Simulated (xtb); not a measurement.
Someone meant to run GFN2-xTB (xtb 6.7.1) on H6AlO2Si2 (SMILES [SiH3][O][Al][O][SiH3]), doublet, at a GFN2-xTB geometry (such geometries of metal compounds can be far from the true shape) (the spin is typed, not shown lowest).

xtb was given this input:
```
$ xtb mol.xyz --gfn 2 --chrg 0 --uhf 1 --json

# file mol.xyz
11

Al   -0.02698009   -0.40702412    0.04274690
O    -1.39877031    0.07977984    0.89955735
Si   -2.72988943    0.55834387    1.73074908
H    -2.74818189   -0.22675223    2.96476467
H    -3.87857814    0.26998013
H    -2.57225849    1.98996200    1.98552104
O     1.38427311   -0.29244768   -0.87818295
Si    2.75557733   -0.17311954   -1.77079069
H     2.54611838   -0.99960202   -2.95937437
H     3.84060494   -0.67649878   -0.92880390
H     2.91938344    1.24242671   -2.10048748
```

The log (banner, timings and long lists left out):

```
########################################################################
[ERROR] Program stopped due to fatal error
-2- reading geometry input 'mol.xyz' failed
-1- Error: Could not parse coordinates from xyz file
 --> mol.xyz:7:31
  |
7 | H    -3.87857814    0.26998013
  |                               ^ expected real value
  |
########################################################################
```

Why isn't this the intended calculation, and what should change?

The z coordinate of atom 5 was lost. The program stops before any SCF cycle: `-1- Error: Could not parse coordinates from xyz file`. Mend: give three coordinates.
```diff
-H    -3.87857814    0.26998013
+H     -3.87857814     0.26998013     0.87225771
```
The mended run converges to -15.91923 Eh.
